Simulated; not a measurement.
Sg8+, 98 electrons, occupied as [Rn] 5f12. Method: Dirac Kohn-Sham, PBE, spin-unpolarised, spherical densities, point nucleus; open shells are shared between the two j in proportion to 2j + 1; computed with a radial shooting solver on a logarithmic mesh with Libxc functionals.

Normalised radial functions P(r) = r R(r) (large component), r in bohr:

r            5d3/2    6s1/2    6d5/2
0.0007354   0.0001   0.1053   0.0000
0.0008561   0.0001   0.1139   0.0000
0.0009887   0.0002   0.1222   0.0000
0.001142    0.0003   0.1308   0.0000
0.001329    0.0003   0.1398   0.0000
0.001535    0.0005   0.1483   0.0000
0.001787    0.0006   0.1568   0.0001
0.002064    0.0009   0.1642   0.0001
0.002403    0.0012   0.1708   0.0002
0.002775    0.0016   0.1756   0.0002
0.003205    0.0023   0.1783   0.0004
0.003731    0.0032   0.1782   0.0005
0.004309    0.0043   0.1746   0.0008
0.005016    0.0061   0.1662   0.0012
0.005793    0.0085   0.1529   0.0018
0.00669     0.0117   0.1337   0.0026
0.007788    0.0165   0.1063   0.0039
0.008995    0.0228   0.0730   0.0057
0.01047     0.0320   0.0302   0.0085
0.01209     0.0440  -0.0170   0.0121
0.01397     0.0602  -0.0689   0.0173
0.01626     0.0831  -0.1259   0.0248
0.01878     0.1119  -0.1775   0.0345
0.02186     0.1512  -0.2231   0.0482
0.02525     0.1983  -0.2508   0.0650
0.02939     0.2592  -0.2551   0.0874
0.03394     0.3271  -0.2285   0.1132
0.0392      0.4025  -0.1679   0.1427
0.04563     0.4845  -0.0677   0.1761
0.0527      0.5550   0.0530   0.2066
0.06135     0.6073   0.1881   0.2322
0.07085     0.6181   0.2966   0.2431
0.08183     0.5726   0.3549   0.2333
0.09526     0.4465   0.3317   0.1926
0.11        0.2463   0.2158   0.1212
0.1281     -0.0383   0.0087   0.0136
0.1479     -0.3431  -0.2215  -0.1067
0.1722     -0.6395  -0.4212  -0.2290
0.1989     -0.8233  -0.4901  -0.3103
0.2297     -0.8455  -0.3908  -0.3283
0.2674     -0.6508  -0.1105  -0.2577
0.3088     -0.2693   0.2432  -0.1072
0.3595      0.2688   0.5680   0.1087
0.4151      0.7944   0.6941   0.3140
0.4794      1.2162   0.5658   0.4580
0.5582      1.4514   0.1740   0.4866
0.6446      1.4463  -0.3266   0.3733
0.7504      1.2442  -0.8213   0.1236
0.8667      0.9510  -1.1242  -0.1857
1.001       0.6453  -1.2073  -0.5002
1.165       0.3756  -1.0803  -0.7686
1.346       0.1968  -0.8347  -0.9141
1.567       0.0851  -0.5439  -0.9306
1.809       0.0326  -0.3111  -0.8293
2.106       0.0097  -0.1451  -0.6426
2.432       0.0025  -0.0587  -0.4411
2.809       0.0005  -0.0194  -0.2611
3.27        0.0001  -0.0047  -0.1252
3.777       0.0000  -0.0009  -0.0515
4.397       0.0000  -0.0001  -0.0160
5.078       0.0000  0.0000  -0.0041

5d3/2: eigenvalue -321.27 eV, 2 radial nodes at r = 0.126, 0.334 bohr, <r> = 0.643 bohr, 90 % of the charge inside 0.928 bohr. 6s1/2: eigenvalue -200.10 eV, 5 radial nodes at r = 0.0115, 0.0496, 0.129, 0.280, 0.588 bohr, <r> = 1.04 bohr, 90 % of the charge inside 1.46 bohr. 6d5/2 (empty): eigenvalue -94.405 eV, 3 radial nodes at r = 0.130, 0.334, 0.797 bohr, <r> = 1.61 bohr, 90 % of the charge inside 2.29 bohr.

The calculation behind this took 0.3 s of wall time on one thread (processor not recorded).
